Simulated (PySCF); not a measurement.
The aim was a calculation of Br₃Zr (SMILES [Br][Zr]([Br])[Br]), doublet, at a GFN2-xTB geometry (such geometries of metal compounds can be far from the true shape) (the multiplicity is a formal guess) (all electrons, no relativity) with WB97X/3-21G (PySCF).

Here is a job for PySCF.
```python
from pyscf import gto, scf, dft

mol = gto.M(
    atom='''
Zr
Br 1 2.503365
Br 4 2.503365 2 102.450613
Br 1 2.503365 2 102.450613 3 -105.953463
''',
    basis='3-21g',
    charge=0,
    spin=1,
    verbose=3,
)

mf = dft.UKS(mol)
mf.xc = 'wb97x'
mf.kernel()
```

The log (banner, timings and long lists left out):

```
Traceback (most recent call last):
  File "input.py", line 3, in <module>
  File "site-packages/pyscf/gto/mole.py", line 119, in M
  File "site-packages/pyscf/gto/mole.py", line 2558, in build
  File "site-packages/pyscf/gto/mole.py", line 392, in format_atom
  File "site-packages/pyscf/gto/mole.py", line 4050, in from_zmatrix
IndexError: list index out of range
```

Question: Why isn't this the intended calculation, and what should change?

Answer: Row 3 of the Z-matrix refers to an atom that comes later. The run stops with an error: `IndexError: list index out of range`. Mend: refer to earlier atoms only.
```diff
 Br 1 2.503365
-Br 4 2.503365 2 102.450613
+Br 1 2.503365 2 102.450613
 Br 1 2.503365 2 102.450613 3 -105.953463
```
The mended run converges to -11209.74443 Eh.
